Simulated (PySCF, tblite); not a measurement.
Isomers of C4H6F2O2Si, one GFN2-xTB conformer each. Single-point energies are computed at PBE0/pcSseg-1 (PySCF, gas phase, no added dispersion term), electronic only.

**Question.** Rank them by PBE0/pcSseg-1 energy, lowest first (kcal/mol).
A. `[O:1]=[C:2]([OH:3])[C@@H:4]([SiH3:5])/[C:6]([F:7])=[CH:8]\[F:9]` with O1–C2–O3–H 0°, O1–C2–C4–Si5 77°, C2–C4–C6–F7 93°
B. `[O:1]=[CH:2][O:3][C@H:4]([SiH3:5])/[C:6]([F:7])=[CH:8]/[F:9]` with O1–C2–O3–C4 -2°, C2–O3–C4–Si5 17°, O3–C4–C6–F7 -165°
C. `[CH3:1][O:2][SiH2:3][C:4]([CH:5]=[O:6])=[C:7]([F:8])[F:9]` with C1–O2–Si3–C4 74°, O2–Si3–C4–C5 -58°, Si3–C4–C5–O6 -2°
D. `[O:1]=[C:2]([OH:3])[Si@H:4]([F:5])[CH2:6]/[CH:7]=[CH:8]\[F:9]` with O1–C2–O3–H -1°, O1–C2–Si4–F5 98°, C2–Si4–C6–C7 167°, Si4–C6–C7–C8 94°
E. `[CH3:1][C:2]([SiH2:3][O:4][CH:5]=[O:6])=[C:7]([F:8])[F:9]` with C1–C2–Si3–O4 17°, C2–Si3–O4–C5 -74°, Si3–O4–C5–O6 1°
F. `[OH:1][SiH2:2][O:3][C:4]1=[C:5]([CH2:6][F:7])[C@H:8]1[F:9]` with H–O1–Si2–O3 34°, O1–Si2–O3–C4 177°, Si2–O3–C4–C5 -8°, C4–C5–C6–F7 -7°

**Answer.** D (0.0), E (19.0), C (38.8), F (48.7), A (49.7), B (69.7).

As drawn, the lowest has an O–H bond and an Si–F bond, which the highest lacks. Neighbours under 2.5 kcal/mol apart (O[SiH2]OC1=C(CF)[C@H]1F and O=C(O)[C@@H]([SiH3])/C(F)=C\F) can change places with a better method, another conformer or zero-point energy. GFN2-xTB itself gives, in the same order: 3.8, 0.0, 17.3, 1.8, 27.7, 37.2. GFN2-xTB puts CC([SiH2]OC=O)=C(F)F lowest instead; measured from each level's own lowest isomer, the values differ by up to 46.9 kcal/mol (O[SiH2]OC1=C(CF)[C@H]1F: 1.8 against 48.7).

**Question.** Which frontier levels, dipoles and rotational constants go with these structures?

**Answer.** 
| SMILES | HOMO (eV, PBE0/pcSseg-1) | LUMO (eV) | dipole (D) | A, B, C (MHz) |
| --- | --- | --- | --- | --- |
| O=C(O)[Si@H](F)C/C=C\F | -7.36 | -1.17 | 0.63 | 2638, 635.9, 601.8 |
| CC([SiH2]OC=O)=C(F)F | -7.61 | -0.42 | 1.58 | 2812, 756.5, 641.6 |
| CO[SiH2]C(C=O)=C(F)F | -7.95 | -1.89 | 0.76 | 2200, 879.1, 680.6 |
| O[SiH2]OC1=C(CF)[C@H]1F | -7.47 | 0.46 | 0.59 | 1721, 823.3, 581.8 |
| O=C(O)[C@@H]([SiH3])/C(F)=C\F | -7.28 | -0.20 | 1.46 | 1533, 1200, 957.9 |
| O=CO[C@H]([SiH3])/C(F)=C/F | -7.29 | -0.74 | 3.03 | 2008, 982.0, 781.3 |

**Question.** What happens when harmonic zero-point energies from GFN2-xTB frequencies are added?

**Answer.** 
```json
{"SMILES": "O=C(O)[Si@H](F)C/C=C\\F", "ZPE (kcal/mol)": "59.9", "electronic (kcal/mol)": "0.0", "with ZPE (kcal/mol)": "0.0"}
{"SMILES": "CC([SiH2]OC=O)=C(F)F", "ZPE (kcal/mol)": "58.5", "electronic (kcal/mol)": "19.0", "with ZPE (kcal/mol)": "17.6"}
{"SMILES": "CO[SiH2]C(C=O)=C(F)F", "ZPE (kcal/mol)": "58.3", "electronic (kcal/mol)": "38.8", "with ZPE (kcal/mol)": "37.2"}
{"SMILES": "O[SiH2]OC1=C(CF)[C@H]1F", "ZPE (kcal/mol)": "58.1", "electronic (kcal/mol)": "48.7", "with ZPE (kcal/mol)": "46.8"}
{"SMILES": "O=C(O)[C@@H]([SiH3])/C(F)=C\\F", "ZPE (kcal/mol)": "57.1", "electronic (kcal/mol)": "49.7", "with ZPE (kcal/mol)": "47.0"}
{"SMILES": "O=CO[C@H]([SiH3])/C(F)=C/F", "ZPE (kcal/mol)": "57.4", "electronic (kcal/mol)": "69.7", "with ZPE (kcal/mol)": "67.2"}
```

The zero-point energies span 2.8 kcal/mol. The order is unchanged.

Wall times with 15 atoms in the input: PBE0/pcSseg-1 NMR shielding in PySCF (6 runs), 29 to 53 s each. They ran on one thread of various Arm Neoverse and Intel Xeon processors (where recorded). Each time covers all that its run computed. Some hosts were shared, so the times are rough.
